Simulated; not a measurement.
Polarisability of neutral astatine, [Hg] 6p5, at imaginary frequency. Calculated with a radial shooting solver on a logarithmic mesh with Libxc functionals: scalar-relativistic Kohn-Sham, exchange-only LDA, spin-unpolarised, spherical densities, finite nucleus; Fermi nuclear charge, rms radius 5.5391 fm. Response by self-consistent Sternheimer equations with the Hartree and adiabatic exchange-only LDA kernel, the relativistic mass of each level held fixed and spin-orbit coupling left out.

w (hartree)  alpha1(iw) (bohr^3)
0.00266                    45.07
0.0143                     44.98
0.0360                     44.47
0.0697                     42.92
0.118                      39.59
0.186                      34.14
0.280                      27.12
0.413                      19.79
0.605                      13.31
0.892                      8.340
1.35                       4.913
2.12                       2.698
3.59                       1.295
6.94                      0.4742
17.5                      0.1094

Static values: alpha1 = 45.07 bohr^3 (6.679 angstrom^3; uncoupled 74.74). C6 = 567.0, triple-dipole C9 = 17890 atomic units. One-pole (London) frequency 4 C6 / (3 alpha1^2) = 0.372 hartree, against 0.211 for minus the highest occupied eigenvalue. Recommended static value: 42 bohr^3 (Schwerdtfeger and Nagle, 2023 table).

Beside tabulated values, note that spin-unpolarised runs miss the spin-polarisation part of the exchange energy of open shells.

The calculation behind this needed 1.8 s on one thread (processor not recorded).
